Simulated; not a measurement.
Someone proposes this structure and relaxes it. Germylsilane, multiplicity 3.

```xyz
8

Si    -1.2122     0.1043     0.0561
Ge     1.1239    -0.1044    -0.0342
H     -1.7622    -0.7114     1.0743
H     -1.5968     1.5155     0.2416
H     -1.7797    -0.3139    -1.2497
H      1.5992    -1.4304    -0.5331
H      1.8345     0.9356    -0.8527
H      1.7933     0.0048     1.2977
```
Charge 0, spin multiplicity 3.

Problem. What does the optimisation end at, by PBE0/def2-TZVP, unrestricted?

Solution. After 35 energy evaluations the energy has fallen by 84.1 kcal/mol and it ends as separated H3Si + GeH3 (closest contact H3···H8 3.8 Å), SMILES [GeH3].[SiH3]. Against the intended bonding: No longer counted as bonds: Si1–Ge2 (2.35 → 4.05 Å). The end point (Cs): very flat minimum (lowest mode 18 cm⁻¹; its symmetry is not resolved).

Final geometry:
```xyz
8

Si    -1.9219     0.7991     0.2192
Ge     1.8259    -0.6761    -0.1801
H     -1.7502    -0.3611     1.1318
H     -3.2536     1.4352     0.4021
H     -1.7013     0.4112    -1.1983
H      2.7399    -1.8659    -0.5235
H      2.0644     0.5038    -1.1387
H      1.9968    -0.2462     1.2876
```

At this level the state lies 73.0 kcal/mol above the end found at multiplicity 1. At the end point <S²> = 2.01. Which piece holds the spin is not read from the run. Distances between the pieces and their soft modes are only loosely converged. Bonds are judged by distance (1.2 times the sum of covalent radii, 1.32 for bridging hydrogen, 1.5 where pieces are held stiffly; atoms across a flat four-ring of two O, N, S or halogen bridges, and doubly bridged s-block atoms, are not joined).
